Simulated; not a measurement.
Tc2+, 41 electrons, occupied as [Kr] 4d5. Method: scalar-relativistic Kohn-Sham, PBEsol, spin-polarised, spherical densities, point nucleus; open shells are filled with parallel spins first (spin-orbit coupling, left out, can overturn this in heavy ions); computed with a radial shooting solver on a logarithmic mesh with Libxc functionals.

Normalised radial functions P(r) = r R(r), r in bohr:

r         4s down    4p up    4d up
0.003155   0.1001   0.0042   0.0000
0.004208   0.1253   0.0070   0.0000
0.005568   0.1532   0.0115   0.0001
0.007367   0.1831   0.0189   0.0002
0.009826   0.2127   0.0310   0.0005
0.013      0.2346   0.0497   0.0011
0.01734    0.2408   0.0789   0.0025
0.02294    0.2184   0.1201   0.0053
0.0306     0.1520   0.1775   0.0112
0.04049    0.0361   0.2454   0.0225
0.054     -0.1291   0.3150   0.0444
0.07145   -0.2971   0.3556   0.0815
0.0953    -0.3989   0.3258   0.1424
0.1261    -0.3341   0.1845   0.2249
0.1682    -0.0497  -0.0824   0.3212
0.2225     0.3471  -0.3816   0.3912
0.2944     0.6112  -0.5517   0.3839
0.3927     0.4635  -0.4112   0.2419
0.5196    -0.1151   0.0556  -0.0352
0.693     -0.8096   0.6524  -0.3965
0.9169    -1.1324   1.0161  -0.6993
1.223     -0.9465   0.9748  -0.8366
1.618     -0.5251   0.6493  -0.7688
2.158     -0.1862   0.2947  -0.5568
2.856     -0.0420   0.0899  -0.3159
3.809     -0.0048   0.0156  -0.1291
5.039     -0.0003   0.0015  -0.0366
6.721     0.0000   0.0001  -0.0057
8.893     0.0000   0.0000  -0.0005

4s down: eigenvalue -87.395 eV, 3 radial nodes at r = 0.0434, 0.175, 0.496 bohr, <r> = 1.05 bohr, 90 % of the charge inside 1.53 bohr. 4p up: eigenvalue -62.760 eV, 2 radial nodes at r = 0.155, 0.506 bohr, <r> = 1.17 bohr, 90 % of the charge inside 1.74 bohr. 4d up: eigenvalue -23.800 eV, 1 radial node at r = 0.504 bohr, <r> = 1.60 bohr, 90 % of the charge inside 2.51 bohr.

Timing: the calculation behind this took 0.19 s on one thread (processor not recorded).
